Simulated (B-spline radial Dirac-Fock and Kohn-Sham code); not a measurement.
# X-ray form factors of darmstadtium in several charge states

Calculated with a radial finite-basis atomic code, using Dirac-Fock densities.

Configurations: Ds⁴¹⁺ [Xe] 4f14 5d1; Ds⁶⁴⁺ [Kr] 4d10; Ds⁶⁵⁺ [Kr] 4d9; Ds⁶⁶⁺ [Kr] 4d8; Ds⁶⁷⁺ [Kr] 4d7. The first column is f₀ of Ds⁴¹⁺, the others are differences from it.

| s (Å⁻¹) | Ds⁴¹⁺ | Δ Ds⁶⁴⁺ | Δ Ds⁶⁵⁺ | Δ Ds⁶⁶⁺ | Δ Ds⁶⁷⁺ |
| --- | --- | --- | --- | --- | --- |
| 0 | 69.000 | -23.000 | -24.000 | -25.000 | -26.000 |
| 0.05 | 68.906 | -22.934 | -23.932 | -24.931 | -25.929 |
| 0.1 | 68.626 | -22.736 | -23.730 | -24.725 | -25.719 |
| 0.15 | 68.164 | -22.411 | -23.398 | -24.385 | -25.372 |
| 0.2 | 67.527 | -21.964 | -22.941 | -23.918 | -24.896 |
| 0.25 | 66.725 | -21.404 | -22.368 | -23.333 | -24.298 |
| 0.3 | 65.768 | -20.741 | -21.690 | -22.639 | -23.590 |
| 0.35 | 64.670 | -19.986 | -20.917 | -21.849 | -22.782 |
| 0.4 | 63.446 | -19.154 | -20.064 | -20.976 | -21.889 |
| 0.45 | 62.112 | -18.256 | -19.144 | -20.034 | -20.925 |
| 0.5 | 60.684 | -17.309 | -18.172 | -19.037 | -19.905 |
| 0.6 | 57.615 | -15.320 | -16.128 | -16.940 | -17.754 |
| 0.7 | 54.371 | -13.297 | -14.044 | -14.795 | -15.550 |
| 0.8 | 51.069 | -11.334 | -12.015 | -12.702 | -13.392 |
| 0.9 | 47.810 | -9.505 | -10.119 | -10.737 | -11.361 |
| 1 | 44.670 | -7.862 | -8.406 | -8.955 | -9.511 |
| 1.1 | 41.699 | -6.431 | -6.905 | -7.386 | -7.873 |
| 1.2 | 38.929 | -5.218 | -5.624 | -6.037 | -6.457 |
| 1.4 | 34.025 | -3.393 | -3.674 | -3.962 | -4.257 |
| 1.6 | 29.917 | -2.200 | -2.375 | -2.557 | -2.745 |
